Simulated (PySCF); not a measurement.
One of the candidates below gave these computed data.

All candidates are C5H5FO2.

- Polarisability: 73.4 au [PBE0/def2-SVPD]
- 1H NMR: chemical shifts (computed TMS as zero) by class: 6.38 (1 H), 6.32 (1 H), 6.15 (1 H), 5.27 (1 H), 4.87 (1 H) ppm [GIAO PBE0/pcSseg-1]
- UV, strongest line: among the 6 lowest singlet transitions: S2 at 5.44 eV (228 nm, f = 0.295) [TDDFT PBE0/def2-SVPD]
- 13C NMR: chemical shifts (computed TMS as zero) by class: 172.4 (1 C), 171.9 (1 C), 135.8 (1 C), 130.4 (1 C), 106.2 (1 C) ppm [GIAO PBE0/pcSseg-1]
- Rotational structure: rotational constants A, B, C: 4.363, 1.408, 1.238 GHz [GFN2-xTB]
- UV, first state: lowest singlet excitation: 4.89 eV (254 nm, f = 0.165) [TDDFT PBE0/def2-SVPD]

The electronic properties come from PySCF, for the isolated species, density fitting. Levels stand in brackets. One conformer (not necessarily the lowest) at the GFN2-xTB geometry, without solvent, vibrations or thermal averaging. NMR values are class means; diastereotopic atoms form classes of their own.

Task: Which candidate is it?
A. `O=C(O)/C=C1\C[C@@H]1F`
B. `COC1=C(F)CC1=O`
C. `O=C1OCC=C1CF`
D. `O=CC1=C(F)OCC1`
E. `C=C(F)/C=C\C(=O)O`

Result: E. It is `C=C(F)/C=C\C(=O)O`. Numbering: `[CH2:1]=[C:2]([F:3])/[CH:4]=[CH:5]\[C:6](=[O:7])[OH:8]`. Its formula, C5H5FO2, gives 3 degrees of unsaturation: 0 rings and 3 π bonds in the structure found. 5 carbons fall into 5 classes; from least to most shielded: vinylic C–F carbon [C2] (172.4 ppm), carboxylic acid carbon [C6] (171.9 ppm), alkene CH carbon [C4] (135.8 ppm), alkene CH carbon [C5] (130.4 ppm), terminal =CH2 carbon [C1] (106.2 ppm). Hydrogen classes from least to most shielded: 1 H on an alkene CH carbon, C4 (6.38 ppm), 1 H on an acid hydroxyl oxygen, O8 (6.32 ppm), 1 H on an alkene CH carbon, C5 (6.15 ppm), 1 H on a terminal =CH2 carbon, C1 (5.27 ppm), 1 H on a terminal =CH2 carbon, C1 (4.87 ppm). The optimised geometry has point group C1 and is an asymmetric top.

The others, at the same levels:
- `O=C(O)/C=C1\C[C@@H]1F` fails: its computed 13C shifts are 169.6 (1 C), 152.9 (1 C), 123.6 (1 C), 70.0 (1 C), 18.5 (1 C) ppm, 1H shifts are 6.87 (1 H), 6.08 (1 H), 5.17 (1 H), 2.01 (1 H), 1.80 (1 H) ppm and rotational constant A is 5.631 GHz (against 4.363 GHz).
- `O=C1OCC=C1CF` fails: its computed 13C shifts are 174.3 (1 C), 150.7 (1 C), 142.2 (1 C), 84.3 (1 C), 73.9 (1 C) ppm, 1H shifts are 7.39 (1 H), 5.66 (2 H), 5.03 (2 H) ppm and lowest singlet excitation is 5.05 eV (245 nm, f = 0.000) (against 4.89 eV).
- `COC1=C(F)CC1=O` fails: its computed 13C shifts are 184.0 (1 C), 168.7 (1 C), 136.4 (1 C), 59.3 (1 C), 45.7 (1 C) ppm, 1H shifts are 4.10 (3 H), 3.05 (2 H) ppm and lowest singlet excitation is 4.26 eV (291 nm, f = 0.000) (against 4.89 eV).
- `O=CC1=C(F)OCC1` fails: its computed 13C shifts are 183.4 (1 C), 180.4 (1 C), 95.2 (1 C), 70.4 (1 C), 29.4 (1 C) ppm, 1H shifts are 10.11 (1 H), 4.69 (2 H), 3.13 (2 H) ppm and rotational constant A is 3.270 GHz (against 4.363 GHz).

Each candidate is one conformer, not necessarily the lowest. The conformers computed, where there is a choice (atom-mapped SMILES and torsion angles):
- `[CH2:1]=[C:2]([F:3])/[CH:4]=[CH:5]\[C:6](=[O:7])[OH:8]`: C1–C2–C4–C5 169°, C4–C5–C6–O7 123°, H–O8–C6–C5 178°
- `[O:1]=[C:2]([OH:3])/[CH:4]=[C:5]1\[CH2:6][C@@H:7]1[F:8]`: O1–C2–C4–C5 -179°, H–O3–C2–O1 0°
- `[O:1]=[C:2]1[O:3][CH2:4][CH:5]=[C:6]1[CH2:7][F:8]`: C5–C6–C7–F8 0°
- `[CH3:1][O:2][C:3]1=[C:4]([F:5])[CH2:6][C:7]1=[O:8]`: C1–O2–C3–C4 180°
- `[O:1]=[CH:2][C:3]1=[C:4]([F:5])[O:6][CH2:7][CH2:8]1`: O1–C2–C3–C4 179°

Timing: 9 timed runs behind this (inputs of 13 atoms) needed 18 to 75 s of wall time each (median 32 s), on one thread of various Arm Neoverse and Intel Xeon processors (where recorded). For example: PBE0/pcSseg-1 NMR shielding (5 runs), 18 to 32 s each; TDDFT PBE0/def2-SVPD (3 runs), 32 to 33 s each. Each time covers all that its run computed. Some hosts were shared, so the times are rough.
